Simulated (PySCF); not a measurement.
2-(furan-2-yl)-1,3,4-oxadiazole (C6H4N2O2), SMILES c1coc(-c2nnco2)c1.

Coordinates come from a PBE0-D3(BJ)/def2-SVP optimisation. The values are those of a single conformer.

Vertical ionisation energy (IE) and electron affinity (EA) in eV. Rows of orbital energies are one-electron estimates. Where ΔSCF, EOM or ADC give a negative EA the extra electron is unbound and the value depends on the basis.

```json
[
 {"level": "−ε(HOMO), −ε(LUMO), CAM-B3LYP/def2-SVP (PySCF)", "IE": "(withheld)", "EA": "(withheld)"},
 {"level": "−ε(HOMO), −ε(LUMO), PBE/def2-SVP (PySCF)", "IE": "5.78", "EA": "2.17"}
]
```

Problem. Fill in the missing entries. (Estimate from the structure and the level; the computed values follow.)

Solution. 
- −ε(HOMO), −ε(LUMO), CAM-B3LYP/def2-SVP (PySCF), IE: 7.93
- −ε(HOMO), −ε(LUMO), CAM-B3LYP/def2-SVP (PySCF), EA: 0.22
